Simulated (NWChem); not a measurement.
System: C2H10BN; SMILES of its parts B.CNC

Here is an NWChem input.

```
start job
memory heap 200 mb stack 900 mb global 1100 mb
geometry units angstroms noautosym nocenter noautoz
  B      0.107118     1.577303     0.000000
  H     -0.375533     2.058246    -1.028030
  H      1.341694     1.574045     0.000000
  H     -0.375533     2.058246     1.028030
  C      0.104191    -0.701761    -1.226236
  N     -0.337372    -0.000814     0.000000
  C      0.104191    -0.701761     1.226236
  H     -0.236623    -1.757785    -1.235929
  H      1.208979    -0.664648    -1.264845
  H     -0.290167    -0.161431    -2.105034
  H     -1.368194     0.016715     0.000000
  H     -0.236623    -1.757785     1.235929
  H      1.208979    -0.664648     1.264845
  H     -0.290167    -0.161431     2.105034
end
basis spherical
  * library cc-pvtz
end
dft
  xc xpbe96 cpbe96
  iterations 150
  semidirect filesize 400000000
end
property
  efieldgrad
end
task dft property
```

NWChem printed, in part:

```
             Northwest Computational Chemistry Package (NWChem) 7.3.0
             --------------------------------------------------------

                             Geometry "geometry" -> ""
                             -------------------------

 Output coordinates in angstroms (scale by  1.889725989 to convert to a.u.)

  No.       Tag          Charge          X              Y              Z
 ---- ---------------- ---------- -------------- -------------- --------------
    1 B                    5.0000     0.10711800     1.57730300     0.00000000
    2 H                    1.0000    -0.37553300     2.05824600    -1.02803000
    3 H                    1.0000     1.34169400     1.57404500     0.00000000
    4 H                    1.0000    -0.37553300     2.05824600     1.02803000
    5 C                    6.0000     0.10419100    -0.70176100    -1.22623600
    6 N                    7.0000    -0.33737200    -0.00081400     0.00000000
    7 C                    6.0000     0.10419100    -0.70176100     1.22623600
    8 H                    1.0000    -0.23662300    -1.75778500    -1.23592900
    9 H                    1.0000     1.20897900    -0.66464800    -1.26484500
   10 H                    1.0000    -0.29016700    -0.16143100    -2.10503400
   11 H                    1.0000    -1.36819400     0.01671500     0.00000000
   12 H                    1.0000    -0.23662300    -1.75778500     1.23592900
   13 H                    1.0000     1.20897900    -0.66464800     1.26484500
   14 H                    1.0000    -0.29016700    -0.16143100     2.10503400

 Effective nuclear repulsion energy (a.u.)     134.9922924353

  pbe96 is a nonlocal functional; adding pw91lda local functional.
                              NWChem Property Module
                              ----------------------

  itol2e modified to match energy
  convergence criterion.

                                 NWChem DFT Module
                                 -----------------

 Summary of "ao basis" -> "ao basis" (spherical)
 ------------------------------------------------------------------------------
       Tag                 Description            Shells   Functions and Types
 ---------------- ------------------------------  ------  ---------------------
 B                          cc-pvtz                 10       30   4s3p2d1f
 H                          cc-pvtz                  6       14   3s2p1d
 C                          cc-pvtz                 10       30   4s3p2d1f
 N                          cc-pvtz                 10       30   4s3p2d1f

  itol2e modified to match energy
  convergence criterion.

            General Information
            -------------------
          SCF calculation type: DFT
          Wavefunction type:  closed shell.
          No. of atoms     :    14
          No. of electrons :    34
           Alpha electrons :    17
            Beta electrons :    17
          Charge           :     0
          Spin multiplicity:     1
          Use of symmetry is: off; symmetry adaption is: off
          Maximum number of iterations: 150
          AO basis - number of functions:   260
                     number of shells:   100
          Convergence on energy requested:  1.00D-07
          Convergence on density requested:  1.00D-05
          Convergence on gradient requested:  5.00D-04

              XC Information
              --------------
          PerdewBurkeErnzerhof Exchange Functional  1.000
            Perdew 1991 LDA Correlation Functional  1.000 local
           PerdewBurkeErnz. Correlation Functional  1.000 non-local

             Grid Information
             ----------------
          Grid used for XC integration:  fine
          Radial quadrature: Mura-Knowles
          Angular quadrature: Lebedev.
          Tag              B.-S. Rad. Rad. Pts. Rad. Cut. Ang. Pts.
          ---              ---------- --------- --------- ---------
          B                   0.85       70          11.0       590
          H                   0.35       60          12.0       590
          C                   0.70       70          11.0       590
          N                   0.65       70           8.0       590
          Grid pruning is: on
          Number of quadrature shells:   880
          Spatial weights used:  Erf1

      Superposition of Atomic Density Guess
      -------------------------------------

 Sum of atomic energies:        -159.18315696

      Non-variational initial energy
      ------------------------------

 Total energy =    -161.826942
 1-e energy   =    -479.116651
 2-e energy   =     182.297417
 HOMO         =      -0.381688
 LUMO         =      -0.377311

------------------------------------------------------------
EAF file 0: "./job.aoints.0" size=3199729664 bytes
------------------------------------------------------------
               write      read    awrite     aread      wait
               -----      ----    ------     -----      ----
     calls:     6104         1         0         0         0
   data(b): 3.20e+09  5.24e+05  0.00e+00  0.00e+00
   time(s): 0.00e+00  0.00e+00  0.00e+00  0.00e+00  0.00e+00
rate(mb/s): 0.00e+00  0.00e+00
------------------------------------------------------------

   convergence    iter        energy       DeltaE   RMS-Dens  Diis-err
 ---------------- ----- ----------------- --------- --------- ---------
 d= 0,ls=0.0,diis     1   -158.4797532107 -2.93D+02  5.22D+00  1.38D+01
 d= 0,ls=0.0,diis     2   -161.2158782484 -2.74D+00  7.55D-03  2.39D+00
 d= 0,ls=0.0,diis     3   -161.3605233364 -1.45D-01  5.16D-03  1.56D+00
 d= 0,ls=0.0,diis     4   -161.6309307495 -2.70D-01  7.04D-04  9.30D-02
 d= 0,ls=0.0,diis     5   -161.6384701276 -7.54D-03  2.56D-04  3.53D-02
  Resetting Diis
 d= 0,ls=0.0,diis     6   -161.6419215741 -3.45D-03  8.41D-05  1.35D-03
 d= 0,ls=0.0,diis     7   -161.6420919212 -1.70D-04  3.54D-05  6.35D-05
 d= 0,ls=0.0,diis     8   -161.6420822466  9.67D-06  2.04D-05  1.44D-04
 d= 0,ls=0.0,diis     9   -161.6421006651 -1.84D-05  2.91D-06  2.61D-06
 d= 0,ls=0.0,diis    10   -161.6421009424 -2.77D-07  6.86D-07  1.46D-07
 d= 0,ls=0.0,diis    11   -161.6421009566 -1.42D-08  1.94D-07  1.16D-08

         Total DFT energy =     -161.642100956597
      One electron energy =     -482.834805656785
           Coulomb energy =      211.451677528691
    Exchange-Corr. energy =      -25.251265263758
 Nuclear repulsion energy =      134.992292435255

 Numeric. integr. density =       33.999994980022

[...]

          -----------------------
          Electric field gradient
          -----------------------

 1 a.u. = 0.324123 10**(16) esu/cm**3  ( or statvolts/cm**2 ) = 0.97174 10**(22) v/m**2

 ------------------------------------------------------------
   Atom      X         Y         Z
 ------------------------------------------------------------
    1 B    0.20242   2.98067   0.00000
 ------------------------------------------------------------

 Electric field gradient in molecular frame (a.u.)
         XX             YY             ZZ             XY             XZ             YZ
 ------------------------------------------------------------------------------------------
        0.088644      -0.206779       0.118135      -0.092833      -0.000000       0.000000

 Principal components (a.u.) and orientation
 of principal axis w.r.t. absolute frame                      Asymmetry parameter eta
 --------------------------------------------------------------------------------------
       -0.233529       0.118135       0.115393                       0.011741

        0.276882      -0.000004       0.960904
        0.960904       0.000001      -0.276882
       -0.000000       1.000000       0.000004

 ------------------------------------------------------------
   Atom      X         Y         Z
 ------------------------------------------------------------
    2 H   -0.70965   3.88952  -1.94270
 ------------------------------------------------------------

 Electric field gradient in molecular frame (a.u.)
         XX             YY             ZZ             XY             XZ             YZ
 ------------------------------------------------------------------------------------------
        0.050793       0.039888      -0.090681       0.034305      -0.087514       0.081669

 Principal components (a.u.) and orientation
 of principal axis w.r.t. absolute frame                      Asymmetry parameter eta
 --------------------------------------------------------------------------------------
       -0.169816       0.093528       0.076288                       0.101522

        0.391331       0.840995       0.373615
       -0.388844      -0.216856       0.895418
        0.834063      -0.495683       0.242153

 ------------------------------------------------------------
   Atom      X         Y         Z
 ------------------------------------------------------------
    3 H    2.53543   2.97451   0.00000
 ------------------------------------------------------------

 Electric field gradient in molecular frame (a.u.)
         XX             YY             ZZ             XY             XZ             YZ
 ------------------------------------------------------------------------------------------
       -0.169034       0.076115       0.092919       0.000679      -0.000000      -0.000000

 Principal components (a.u.) and orientation
 of principal axis w.r.t. absolute frame                      Asymmetry parameter eta
 --------------------------------------------------------------------------------------
       -0.169035       0.092919       0.076117                       0.099398

        0.999996      -0.000000       0.002768
       -0.002768      -0.000000       0.999996
        0.000000       1.000000       0.000000

 ------------------------------------------------------------
   Atom      X         Y         Z
 ------------------------------------------------------------
    4 H   -0.70965   3.88952   1.94270
 ------------------------------------------------------------

 Electric field gradient in molecular frame (a.u.)
         XX             YY             ZZ             XY             XZ             YZ
 ------------------------------------------------------------------------------------------
        0.050793       0.039888      -0.090681       0.034305       0.087514      -0.081669

 Principal components (a.u.) and orientation
 of principal axis w.r.t. absolute frame                      Asymmetry parameter eta
 --------------------------------------------------------------------------------------
       -0.169816       0.093528       0.076288                       0.101522

       -0.391331       0.840995       0.373615
        0.388844      -0.216856       0.895418
        0.834063       0.495683      -0.242153

 ------------------------------------------------------------
   Atom      X         Y         Z
 ------------------------------------------------------------
    5 C    0.19689  -1.32614  -2.31725
 ------------------------------------------------------------

 Electric field gradient in molecular frame (a.u.)
         XX             YY             ZZ             XY             XZ             YZ
 ------------------------------------------------------------------------------------------
        0.121758       0.030226      -0.151985       0.052713       0.126767      -0.187866

 Principal components (a.u.) and orientation
 of principal axis w.r.t. absolute frame                      Asymmetry parameter eta
 --------------------------------------------------------------------------------------
       -0.312048       0.179058       0.132990                       0.147629

       -0.298636       0.785969       0.541359
        0.494139      -0.357950       0.792274
        0.816482       0.504109      -0.281481

 ------------------------------------------------------------
   Atom      X         Y         Z
 ------------------------------------------------------------
    6 N   -0.63754  -0.00154   0.00000
 ------------------------------------------------------------

 Electric field gradient in molecular frame (a.u.)
         XX             YY             ZZ             XY             XZ             YZ
 ------------------------------------------------------------------------------------------
       -0.080875       0.424417      -0.343542       0.277808      -0.000000       0.000000

 Principal components (a.u.) and orientation
 of principal axis w.r.t. absolute frame                      Asymmetry parameter eta
 --------------------------------------------------------------------------------------
        0.547281      -0.343542      -0.203739                       0.255450

        0.404470       0.000000       0.914551
        0.914551      -0.000000      -0.404470
        0.000000       1.000000      -0.000000

 ------------------------------------------------------------
   Atom      X         Y         Z
 ------------------------------------------------------------
    7 C    0.19689  -1.32614   2.31725
 ------------------------------------------------------------

 Electric field gradient in molecular frame (a.u.)
         XX             YY             ZZ             XY             XZ             YZ
 ------------------------------------------------------------------------------------------
        0.121758       0.030226      -0.151985       0.052713      -0.126767       0.187866

 Principal components (a.u.) and orientation
 of principal axis w.r.t. absolute frame                      Asymmetry parameter eta
 --------------------------------------------------------------------------------------
       -0.312048       0.179058       0.132990                       0.147629

        0.298636       0.785969       0.541359
       -0.494139      -0.357950       0.792274
        0.816482      -0.504108       0.281481

 ------------------------------------------------------------
   Atom      X         Y         Z
 ------------------------------------------------------------
    8 H   -0.44715  -3.32173  -2.33557
 ------------------------------------------------------------

 Electric field gradient in molecular frame (a.u.)
         XX             YY             ZZ             XY             XZ             YZ
 ------------------------------------------------------------------------------------------
        0.095655      -0.218037       0.122382      -0.114891       0.006739      -0.003859

 Principal components (a.u.) and orientation
 of principal axis w.r.t. absolute frame                      Asymmetry parameter eta
 --------------------------------------------------------------------------------------
       -0.255622       0.137150       0.118471                       0.073072

        0.310787       0.844359      -0.436428
        0.950470      -0.278096       0.138811
        0.004162       0.457953       0.888967

 ------------------------------------------------------------
   Atom      X         Y         Z
 ------------------------------------------------------------
    9 H    2.28464  -1.25600  -2.39021
 ------------------------------------------------------------

 Electric field gradient in molecular frame (a.u.)
         XX             YY             ZZ             XY             XZ             YZ
 ------------------------------------------------------------------------------------------
       -0.257038       0.134344       0.122695      -0.008616       0.014439      -0.006972

 Principal components (a.u.) and orientation
 of principal axis w.r.t. absolute frame                      Asymmetry parameter eta
 --------------------------------------------------------------------------------------
       -0.257764       0.138101       0.119664                       0.071527

        0.999069      -0.035633       0.024321
        0.021286       0.897492       0.440517
       -0.037525      -0.439589       0.897415

[...]
```

Level: PBE/cc-pVTZ. All runs use the structure optimised with PBE-D3(BJ)/def2-SVP. No frequency run checked for a minimum. NWChem prints the field gradient with the sign opposite to the second derivative of the potential.
